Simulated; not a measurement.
trans-Cu(NH3)2(malonaldehydate)2 (C6H12CuN2O4): single points at one geometry.

```yaml
crystal:
  periodic: [false, false, false]
  atoms:
    - {symbol: Cu, position_ang: [-0.000816, 0.000595, 0.000281]}
    - {symbol: N, position_ang: [-0.108914, -0.112650, 2.314182]}
    - {symbol: H, position_ang: [-0.805861, -0.772085, 2.684868]}
    - {symbol: H, position_ang: [-0.332307, 0.808141, 2.713661]}
    - {symbol: H, position_ang: [0.800278, -0.395019, 2.702589]}
    - {symbol: N, position_ang: [0.110728, 0.111230, -2.313593]}
    - {symbol: H, position_ang: [0.801046, 0.777994, -2.683610]}
    - {symbol: H, position_ang: [-0.800188, 0.380858, -2.707127]}
    - {symbol: H, position_ang: [0.347380, -0.807982, -2.708937]}
    - {symbol: O, position_ang: [2.035778, -0.080217, 0.079309]}
    - {symbol: C, position_ang: [2.763394, 0.949926, -0.023143]}
    - {symbol: C, position_ang: [2.363326, 2.302277, -0.105875]}
    - {symbol: C, position_ang: [1.022168, 2.738187, -0.021265]}
    - {symbol: O, position_ang: [-0.026870, 2.038158, 0.081864]}
    - {symbol: H, position_ang: [3.870178, 0.767905, -0.044042]}
    - {symbol: H, position_ang: [3.149045, 3.067398, -0.187926]}
    - {symbol: H, position_ang: [0.869616, 3.849472, -0.041272]}
    - {symbol: O, position_ang: [-2.037030, 0.081217, -0.078879]}
    - {symbol: C, position_ang: [-2.764728, -0.948708, 0.023355]}
    - {symbol: C, position_ang: [-2.364874, -2.301079, 0.105533]}
    - {symbol: C, position_ang: [-1.023766, -2.737078, 0.021013]}
    - {symbol: O, position_ang: [0.025372, -2.037097, -0.082296]}
    - {symbol: H, position_ang: [-3.870984, -0.766950, 0.043693]}
    - {symbol: H, position_ang: [-3.150722, -3.066097, 0.187387]}
    - {symbol: H, position_ang: [-0.871258, -3.848394, 0.040211]}
basis:
  gaussian: {orbitals: def2-TZVP, fitting: {mean_field: def2-universal-jkfit}, initial_orbitals: start.molden}
magnetization: {spin_polarized: true, initial_magnetization: 1}
hamiltonian: {xc: {name: B2PLYP}}
correlation: {frozen_orbitals: {C: 1, Cu: 9, H: 0, "N": 1, O: 1}}
scf: {omitted_lower_state_checks: [starts]}
```

The file start.molden holds the orbitals of an earlier run on this structure, at another level or in another basis.

```sh
$ dft run in.yaml --threads 2 --pin off --events-out ev --progress --plain --max-ram 22528MiB --backend cuda --devices 0, --max-vram 18GiB
```

Shortened log:

```
Functional definition: B2PLYP
1392 factors; integrals over basis functions are off by at most 8.7e-1 eV
mean field evaluation 1: about -62188.6631 eV, gradient 1.1e1 eV
mean field evaluation 2: about -62189.2584 eV, gradient 1.2e0 eV
mean field evaluation 4: about -62189.2622 eV, gradient 7.4e-2 eV
mean field evaluation 8: about -62189.2622 eV, gradient 2.8e-6 eV
mean field -62189.26219485 eV, -2285.4132322648 hartree, gradient 2.8e-6 eV, S^2 0.752274; 0 other end points of the search recorded, 0 dependent functions left out
21 core orbitals not correlated: weight in the atoms' cores, before any rotation towards them, 1.000 or more for the frozen orbitals, at most 0.000 for the correlated occupied ones
reference -62189.26245441 eV, -2285.4132418037 hartree; 41, 40 occupied and 427, 428 virtual orbitals, 1392 factors
second order -88.83869397 eV of doubles, -0.00000000 eV of singles
Total energy: -62213.24890179 eV, -2286.2947274859 hartree
Checks for a lower state left out: starts
```

It took 6.5 s on 2 threads of AMD EPYC 7R13 on a shared host and a share (18 GiB) of an NVIDIA H100 80GB HBM3, peak host memory 2.1 GiB.

First input, but with `gaussian: {orbitals: def2-TZVP, initial_orbitals: start.molden}`, `hamiltonian: {xc: pbe}`, `correlation: {method: rpa, frozen_orbitals: {C: 1, Cu: 9, H: 0, "N": 1, O: 1}}` (abridged; 8 s):

```
Functional definition: PBE
mean field -62208.53613819 eV, -2286.1215366183 hartree, gradient 3.7e-6 eV, S^2 0.751487
21 core orbitals not correlated: weight in the atoms' cores, before any rotation towards them, 1.000 or more for the frozen orbitals, at most 0.000 for the correlated occupied ones
Total energy: -62197.97763591 eV, -2285.7335188161 hartree
Checks for a lower state left out: starts
```

As the first input, with `hamiltonian: {xc: r2scan, dispersion: d4}`, `output: {orbitals: {seedname: orbitals}}` and without the key `correlation` (abridged; 7 s):

```
Functional definition: r2SCAN
mean field -62226.10140520 eV, -2286.7670482748 hartree, gradient 2.1e-5 eV, S^2 0.752468
Total energy: -62226.33466792 eV, -2286.7756205215 hartree
Checks for a lower state left out: starts
```

As the first input, with `gaussian: {orbitals: def2-SVP, initial_orbitals: start.molden}`, `hamiltonian: {xc: pbe0, dispersion: d4}`, `output: {orbitals: {seedname: orbitals}}` and without the key `correlation` (abridged; 3.8 s):

```
Functional definition: PBE0
mean field -62182.49599831 eV, -2285.1645791283 hartree, gradient 9.9e-6 eV, S^2 0.751996
Total energy: -62183.19225272 eV, -2285.1901660059 hartree
Checks for a lower state left out: starts
```

The first input with `gaussian: {orbitals: def2-SVP, initial_orbitals: start.molden}`, `hamiltonian: {xc: pbe, dispersion: d4}`, `output: {orbitals: {seedname: orbitals}}` and without the key `correlation` (abridged; 2.8 s):

```
Functional definition: PBE
mean field -62182.07218027 eV, -2285.1490041025 hartree, gradient 2.6e-5 eV, S^2 0.751250
Total energy: -62182.87450265 eV, -2285.1784889063 hartree
Checks for a lower state left out: starts
```

Geometry: PBE-D4/def2-SVP.

Correlated methods freeze 21 core orbitals. Single mean-field runs in def2-TZVP are fitted with def2-universal-jkfit. No other spin state of charge 0 was run.
